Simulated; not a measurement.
Excited configurations of Cf89+: one electron is placed in a higher orbital outside [He] 2s2 2p4. The ground configuration is [He] 2s2 2p5. Calculated with a radial shooting solver on a logarithmic mesh with Libxc functionals: Dirac Kohn-Sham, PBE, spin-unpolarised, spherical densities, finite nucleus; open shells fill j = l - 1/2 first; Fermi nuclear charge, rms radius 5.84 fm (estimated from 0.836 A^(1/3) + 0.57 fm). Excitation = E - E(ground); binding = E(ion) - E, where the ion is the core of charge +90; n* = 90/sqrt(2 binding) in atomic units. These energies are relativistic, and a one-electron ion of charge +90 with no core already has n* below n in this formula (Dirac formula, point nucleus: 3s1/2 2.812, 4s1/2 3.797, 4f5/2 3.968, 5d3/2 4.922, 6s1/2 5.782, 6p1/2 5.782, 6f5/2 5.954, 7p1/2 6.778, 7d3/2 6.913). The quantum defect is therefore taken as that value minus n*, so that it holds no relativistic shift of the bare ion.

outer orbital,excitation (eV),binding (eV),n*,quantum defect,<r> (bohr)
3s1/2,14737.3,14824.6,2.727,0.085,0.1224
4s1/2,21555,8006.9,3.710,0.087,0.2278
4f5/2,22560,7002.3,3.967,0.001,0.1942
5d3/2,24977,4585.3,4.903,0.019,0.3656
6s1/2,26162,3400.3,5.693,0.089,0.5385
6p1/2,26184,3377.8,5.712,0.070,0.5311
6f5/2,26446,3115.9,5.947,0.007,0.5213
7p1/2,27112,2450.3,6.706,0.072,0.7369
7d3/2,27240,2322.0,6.889,0.023,0.7561

The Delta-SCF ionisation energy is 29562 eV (NIST Atomic Spectra Database: 29500 eV, theoretical). Self-interaction in the functional shifts the binding energies and quantum defects, so they are the method's values and not measured ones. Spin polarisation and multiplet splitting are left out, so open shells lie too high by an amount that depends on their filling.

Beside tabulated values, note that spin-unpolarised runs miss the spin-polarisation part of the exchange energy of open shells.

Cost: 11 timed runs behind this took 0.03 to 0.04 s of wall time each (median 0.03 s), on one thread (processor not recorded).
